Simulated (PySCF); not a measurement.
LDA on Rn (radon, neutral)

Configuration: [Rn], closed-shell 1S. Calculation: PySCF 2.14, in aug-cc-pVDZ-PP with ECP60MDF; scalar relativity through the core potential.

| Quantity | Value |
| --- | --- |
| Total energy | -288.3608 hartree |
| One-electron energy | -499.7401 hartree |
| Hartree (Coulomb) energy | 231.6989 hartree |
| Exchange-correlation energy | -20.3196 hartree |
| ⟨S²⟩ | 0.0000 |
| ⟨L²⟩ | 0.000 |
| Sum of ⟨r⟩ | 36.47 bohr |
| Sum of ⟨r²⟩ | 69.94 bohr² |

```tsv
shell	electrons	mean orbital energy (hartree)	rms radius, mean of both spins (bohr)
5s	2	-7.28531	0.826
5p	6	-4.70976	0.932
5d	10	-1.68629	1.16
6s	2	-0.80951	1.97
6p	6	-0.29129	2.65
```

Energies and moments cover only the electrons outside the core potential. Spin-orbit coupling, which splits the p, d and f shells strongly at this Z, is absent.
